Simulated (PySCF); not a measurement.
Species: C8H11ClO.
Numbering: `[CH3:1][CH:2]([CH3:3])[C:4]1=[CH:5][CH2:6][C:7]([Cl:8])=[CH:9][O:10]1` (hydrogens: H11, H12, H13 on C1; H14 on C2; H15, H16, H17 on C3; H18 on C5; H19, H20 on C6; H21 on C9)

Computed by this run: PBE0-D3(BJ)/def2-SVP geometry optimisation, gas phase in PySCF 2.14.0; density fitting, grid level 1; the optimiser is geomeTRIC in internal coordinates, started from a GFN2-xTB structure.

Step 0: E = -23016.9718 eV
```
atom  x, y, z in Å  |  force x, y, z in eV/Å
C1     -2.1217   -1.0515   -0.5747    0.208   0.539   0.019
C2     -1.4844    0.2757   -0.1597    0.241  -0.536   0.520
C3     -1.9867    0.7080    1.2192    0.166  -0.022  -0.551
C4      0.0168    0.1430   -0.1415   -0.717  -0.168   0.213
C5      0.8457    0.8518   -0.8979    0.950  -0.038  -0.033
C6      2.3429    0.7040   -0.8639   -0.461  -0.292   0.318
C7      2.6868   -0.3500    0.1441    0.380   0.427  -0.447
Cl8     4.3673   -0.6945    0.3581    0.076  -0.035   0.031
C9      1.7793   -1.0068    0.8550   -0.546  -0.136   0.172
O10     0.4401   -0.8070    0.7582   -0.015   0.306  -0.297
H11    -1.8821   -1.8228    0.1524    0.078  -0.360   0.269
H12    -3.2022   -0.9475   -0.6317   -0.476  -0.014  -0.019
H13    -1.7506   -1.3635   -1.5482    0.105  -0.192  -0.396
H14    -1.7428    1.0444   -0.8938    0.052   0.176  -0.179
H15    -1.5208    1.6444    1.5175    0.145   0.379   0.187
H16    -3.0649    0.8466    1.1997   -0.463   0.054   0.051
H17    -1.7447   -0.0514    1.9583    0.082  -0.278   0.343
H18     0.4461    1.5813   -1.5835   -0.355   0.305  -0.272
H19     2.7272    0.4242   -1.8532    0.190  -0.038  -0.227
H20     2.8200    1.6557   -0.5970    0.211   0.213   0.028
H21     2.0198   -1.7671    1.5821    0.152  -0.289   0.272
```

Problem. Estimate the geometry and energy of step 1. (The exact step hangs on the optimiser's Hessian estimate; all steps are aligned on step 0, rigid shifts and turns removed.)

Solution. E = -23017.0249 eV, largest force 0.172 eV/Å
```
atom  x, y, z in Å  |  force x, y, z in eV/Å
C1     -2.1292   -1.0534   -0.5768   -0.019  -0.074  -0.013
C2     -1.4815    0.2608   -0.1457   -0.020   0.119  -0.112
C3     -1.9920    0.7108    1.2215   -0.013   0.011   0.077
C4      0.0139    0.1506   -0.1509    0.086  -0.032   0.024
C5      0.8613    0.8598   -0.9070   -0.152   0.062  -0.050
C6      2.3506    0.7030   -0.8641    0.120   0.052  -0.059
C7      2.6969   -0.3463    0.1412   -0.032  -0.044   0.045
Cl8     4.3774   -0.6972    0.3679   -0.033   0.015  -0.013
C9      1.7782   -1.0071    0.8542    0.021   0.011  -0.013
O10     0.4438   -0.7947    0.7413    0.024  -0.052   0.049
H11    -1.8907   -1.8547    0.1402   -0.006   0.018  -0.026
H12    -3.2250   -0.9510   -0.6216    0.027   0.002   0.009
H13    -1.7730   -1.3695   -1.5694   -0.008   0.013   0.017
H14    -1.7313    1.0383   -0.8893    0.011  -0.051   0.049
H15    -1.5374    1.6662    1.5255   -0.011  -0.016  -0.014
H16    -3.0857    0.8404    1.2055    0.027  -0.011  -0.004
H17    -1.7491   -0.0401    1.9899   -0.005   0.028  -0.017
H18     0.4310    1.5949   -1.5932    0.035  -0.042   0.038
H19     2.7580    0.4244   -1.8569   -0.014   0.014   0.042
H20     2.8513    1.6569   -0.6021   -0.018  -0.040  -0.014
H21     2.0236   -1.7751    1.5890   -0.020   0.016  -0.013
```

The energy changes by -0.0531 eV. The first-order estimate −F·Δx gives -0.1173 eV and the mean of the old and new forces, exact on a quadratic surface, -0.0533 eV. The step makes an angle of 62° with the force vector and moves no atom by more than 0.035 Å.

What follows is the cost of the whole optimisation. Cost: about 5 min of CPU time on one thread; the machine was shared, so the figure is rough.
